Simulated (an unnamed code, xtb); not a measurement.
One start, two levels: CH9NSi2 (intended: SMILES C[SiH2][SiH2]N), H13 moved onto C1.

```xyz
13

C     -1.1333     0.9308    -0.6914
Si     0.6658     0.4555    -0.5521
Si     0.9100    -1.0274     1.0989
N     -0.0831    -2.4735     0.7499
H     -1.2572     1.6724    -1.5069
H     -1.4736     1.3739     0.2670
H     -1.7376     0.0282    -0.9169
H      1.1138    -0.1430    -1.8180
H      1.4685     1.6519    -0.2592
H      0.4695    -0.4231     2.3650
H      2.3242    -1.4159     1.2030
H     -1.0796    -2.1605     0.7460
H     -0.1874     1.5305    -0.6852
```
Charge 0, spin multiplicity 1.

With GFN2-xTB in xtb the first stationary point (very flat minimum (lowest mode 13 cm⁻¹; its symmetry is not resolved)) lies 553.3 kJ/mol below the start; it ends as a complex of H5NSi2 + CH4 (closest contact H7···H12 2.6 Å), SMILES C.N1[SiH2][SiH2]1; point group C1.

Q: What does PBE0/def2-TZVP, restricted as run in the unnamed code give from the same start?

A: A different structure: the first stationary point (minimum) lies 697.3 kJ/mol below the start; it is the intended molecule with like atoms exchanged; point group C1.
Bonds (Å): C1–Si2 1.882, C1–H5 1.093, C1–H6 1.092, C1–H13 1.092, Si2–Si3 2.345, Si2–H8 1.491, Si2–H9 1.492, Si3–N4 1.729, Si3–H10 1.500, Si3–H11 1.489, N4–H7 1.008, N4–H12 1.008; angles (°): Si2–C1–H5 111.0, Si2–C1–H6 111.0, Si2–C1–H13 110.6, H5–C1–H6 108.2, H5–C1–H13 107.8, H6–C1–H13 108.1, C1–Si2–Si3 112.5, C1–Si2–H8 109.5, C1–Si2–H9 109.5, Si3–Si2–H8 109.7, Si3–Si2–H9 108.1, H8–Si2–H9 107.4, Si2–Si3–N4 109.7, Si2–Si3–H10 108.4 (the first ones only). GFN2-xTB: Distances between the pieces and their soft modes are only loosely converged. Bonds are judged by distance (1.2 times the sum of covalent radii, 1.32 for bridging hydrogen, 1.5 where pieces are held stiffly; atoms across a flat four-ring of two O, N, S or halogen bridges, and doubly bridged s-block atoms, are not joined).
